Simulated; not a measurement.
C₃H₇BS (`BCC(C)=S`) at its PBE0-D4/def2-TZVP geometry, where that method's forces vanish. The species carries charge 0 and has multiplicity 1.

| atom | x (Å) | y (Å) | z (Å) |
| --- | --- | --- | --- |
| B1 | -0.5132 | 0.4540 | 1.6489 |
| C2 | -0.4370 | -0.6910 | 0.5894 |
| C3 | 0.6408 | -0.5388 | -0.4254 |
| C4 | 0.3841 | 0.4739 | -1.4907 |
| S5 | 2.0160 | -1.3961 | -0.3474 |
| H6 | -1.1568 | 0.2784 | 2.6407 |
| H7 | 0.0156 | 1.5113 | 1.4693 |
| H8 | -0.3985 | -1.6676 | 1.0775 |
| H9 | -1.4336 | -0.6173 | 0.1128 |
| H10 | 0.0854 | 1.4278 | -1.0425 |
| H11 | -0.4588 | 0.1439 | -2.1093 |
| H12 | 1.2560 | 0.6215 | -2.1233 |

Task: For each bond, give half the difference of the two atoms' forces along it (eV/Å; positive pushes the atoms apart) under PBE-D4, r2SCAN-D4, B3LYP-D4, ωB97M-V in def2-TZVPP. (Estimate.)

Result: Computed: 
```csv
bond,length (Å),PBE-D4,r2SCAN-D4,B3LYP-D4,ωB97M-V
B1–C2,1.562,-0.07,0.03,0.08,0.06
B1–H6,1.195,0.06,-0.04,-0.12,-0.14
B1–H7,1.196,0.08,-0.04,-0.11,-0.10
C2–C3,1.488,-0.07,0.01,0.08,0.20
C2–H8,1.092,0.15,-0.02,-0.08,-0.10
C2–H9,1.107,0.16,-0.01,-0.07,-0.10
C3–C4,1.492,-0.10,0.01,0.10,0.22
C3–S5,1.622,0.46,0.24,0.15,-0.22
C4–H10,1.095,0.11,-0.02,-0.07,-0.10
C4–H11,1.096,0.12,-0.01,-0.06,-0.10
C4–H12,1.087,0.10,-0.04,-0.07,-0.08
```

B3LYP here is the variant with VWN-RPA as its local correlation; programs differ in this.

Wall-clock times of runs on this molecule (12 atoms): PBE-D4/def2-TZVPP single point, 3.1 s; PBE0-D4/def2-TZVPP single point, 3.5 s; B3LYP-D4/def2-TZVPP single point, 6 s; r2SCAN-D4/def2-TZVPP single point, 6 s; wB97M-V/def2-TZVPP single point, 14 s; PBE0-D4/def2-TZVP relaxation, 52 s. They ran on 4 threads of Arm Neoverse V1. The hosts were shared, so the times are rough. The program was a development build.
